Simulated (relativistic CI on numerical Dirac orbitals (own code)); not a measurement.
Calculated at this level of theory: Dirac-Coulomb-Breit CI, separate exchange-only KLI orbitals for each configuration, QED by a radiative potential, valence Slater integrals scaled by 0.85, P86 correlation energy added to each configuration (own radial code, finite nucleus).

Configurations in the expansion (outside the closed core [Rn] 5f14 6d10): 7s2 7p2, 7s2 7p 7d, 7s2 7p 8s, 7s2 7p 9s, 7s2 7p 8p, 7s2 7p 9p, 7s2 7p 8d, 7s2 7p 6f, 7s2 7p 10s, 7s2 7p 10p, 7s2 7p 9d, 7s2 7p 7f, 7s2 7d2, 7s2 7p 5g, 7s2 7p 10d, 7s 7p3. Levels of other configurations are missing.

For a near-neutral ion this model can misplace configurations by up to about 10,000 cm⁻¹ (more where the count of f electrons changes) and terms by 10 to 25 % of their spread. Rates follow the energies as ν³ (E1, M1) or ν⁵ (E2), so they and the lifetimes can be off by large factors. The fine structure of a lone outer electron comes out too small, for d and f at times inverted, and misplaced configurations move strength between like terms.

Outline of the computed level scheme of Fl I. Lowest level of each configuration: 7s2 7p2 3P_0 at 0.0000 eV; 7s2 7p 8s 3P°_0 at 5.4968 eV.

Some strong electric-dipole decays among the lowest 5 levels: 7s2 7p 8s 3P°_1 → 7s2 7p2 3P_0 (1.1e+08 s⁻¹); 7s2 7p 8s 3P°_0 → 7s2 7p2 3P_1 (8.8e+07 s⁻¹); 7s2 7p 8s 3P°_1 → 7s2 7p2 1D_2 (4.8e+07 s⁻¹); 7s2 7p 8s 3P°_1 → 7s2 7p2 3P_1 (1.6e+07 s⁻¹).

Rates of lines that live on the mixing of spin multiplicities can be off by large factors.

The calculation behind this took 4.1 s of wall time on one thread (processor not recorded).
